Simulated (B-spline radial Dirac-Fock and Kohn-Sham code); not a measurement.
**Lr⁸⁶⁺: scattering cross sections and density moments**

System: the Lr⁸⁶⁺ ion, [Ne] 3s2 3p5.

Input of the calculation (task.json; shells as n, l, electrons):

```json
{"items": [{
  "Z": 103,
  "q": 86,
  "cfg": [[1, 0, 2], [2, 0, 2], [2, 1, 6], [3, 0, 2], [3, 1, 5]],
  "A": 266,
  "rrms": 5.9465,
  "do": ["scatter"],
  "s": [0.0, 0.05, 0.07, 0.08, 0.1, 0.13, 0.16, 0.2, 0.25, 0.31, 0.39, 0.48, 0.6, 0.75, 0.94, 1.17, 1.46, 1.82, 2.26, 2.82, 3.52, 4.39, 5.48],
  "pz": [0, 0.1, 0.2, 0.3, 0.4, 0.5, 0.6, 0.8, 1.0, 1.2, 1.4, 1.6, 1.8, 2.0, 2.5, 3.0, 4.0, 5.0, 7.0, 10.0, 15.0, 20.0, 30.0, 40.0, 60.0, 100.0],
  "hv_scatter": [1000, 2000, 8047.8, 10000, 30000, 50000, 100000, 200000]
}]}
```

Command: `python xray_run.py task.json out`

Method: configuration-average Dirac-Fock orbitals. Computed with a radial atomic solver.

* Sum of ⟨r⟩: 1.219 bohr
* Sum of ⟨r²⟩: 0.1367 bohr²
* Sum of ⟨1/r⟩: 663.80 per bohr
* Langevin diamagnetic susceptibility: -0.108 × 10⁻⁶ cm³/mol
* Lamb shielding (α²/3)Σ⟨1/r⟩: 11780 ppm

Coherent scattering is the Thomson cross section weighted by f₀², without anomalous dispersion; incoherent scattering is Klein-Nishina weighted by S. The Lamb formula is the non-relativistic shielding expression. Electron correlation is left out. A dash stands where the photon energy is too low for the impulse approximation behind that column.

| hν (keV) | coherent (b) | incoherent (b) | incoherent per electron (b) |
| --- | --- | --- | --- |
| 1 | 192.2 | – | – |
| 2 | 192.0 | – | – |
| 8.0478 | 187.6 | – | – |
| 10 | 185.1 | – | – |
| 30 | 142.4 | – | – |
| 50 | 98.97 | – | – |
| 100 | 47.71 | 4.120 | 0.242 |
| 200 | 18.18 | 4.783 | 0.281 |
